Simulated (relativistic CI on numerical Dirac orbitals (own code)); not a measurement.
Sensitivity of the levels of Es⁷³⁺ to α and to the nuclear radius

Computed by Dirac-Coulomb-Breit CI, separate exchange-only KLI orbitals for each configuration, derivatives by finite differences, unscaled Slater integrals, QED left out (own radial code, finite nucleus).

Configurations in the expansion (outside the closed core [Ne]): 3s2 3p6 3d8, 3s2 3p5 3d9, 3s2 3p4 3d10, 3s 3p6 3d9, 3p6 3d10, 3s 3p5 3d10, 3s2 3p6 3d7 4s, 3s2 3p6 3d7 4p. Levels of other configurations are missing.

With x = (α/α₀)² − 1 an excitation energy changes as ω = ω₀ + qx; K = 2q/ω₀ is the relative enhancement. Terms are leading LS components, so labels can repeat. The field-shift factor is F = δν/δ⟨r²⟩ for the transition from the lowest level.

Lowest level 3s2 3p6 3d8 3F_4.

```csv
Level,ω₀ (cm⁻¹),q (cm⁻¹),F (GHz/fm²)
3s2 3p6 3d8 1D_2,110874,14980,1.25
3s2 3p6 3d8 1S_0,363379,45160,10.2
3s2 3p6 3d8 3F_3,2149359,2.263e+06,251
3s2 3p6 3d8 3P_2,2265260,2.27e+06,252
3s2 3p6 3d8 1G_4,2312102,2.245e+06,254
3s2 3p6 3d8 3P_1,2335823,2.29e+06,255
3s2 3p6 3d8 3F_2,4383137,4.529e+06,502
3s2 3p6 3d8 3P_0,4676992,4.557e+06,509
3s2 3p5 3d9 3F°_4,6534990,2.647e+06,495
3s2 3p5 3d9 1D°_2,6658629,2.667e+06,494
3s2 3p5 3d9 3D°_3,6849824,2.68e+06,504
3s2 3p5 3d9 1P°_1,6981427,2.699e+06,471
3s2 3p5 3d9 3D°_2,8864447,4.919e+06,750
3s2 3p5 3d9 3P°_0,8964676,4.943e+06,748
3s2 3p5 3d9 3F°_3,8970618,4.915e+06,742
3s2 3p5 3d9 3P°_1,8973948,4.927e+06,748
3s2 3p4 3d10 3P_2,13457529,5.333e+06,931
3s2 3p4 3d10 1S_0,13708641,5.348e+06,962
3s2 3p5 3d9 3P°_2,17911362,1.954e+07,-12000
3s2 3p5 3d9 3F°_3,17979191,1.953e+07,-12000
3s2 3p5 3d9 3F°_2,19866091,2.174e+07,-11800
3s2 3p5 3d9 3D°_1,20277552,2.186e+07,-11900
3s 3p6 3d9 3D_3,21060913,2.055e+07,-88200
```

At this charge energies of transitions that change n are usually good to better than 1 %, and those within a shell (Δn = 0) to a few per cent.

Q: Which transition from the lowest level has the largest |K|?

A: 3s2 3p5 3d9 3F°_2 at 19866091 cm⁻¹, K = 2.19.
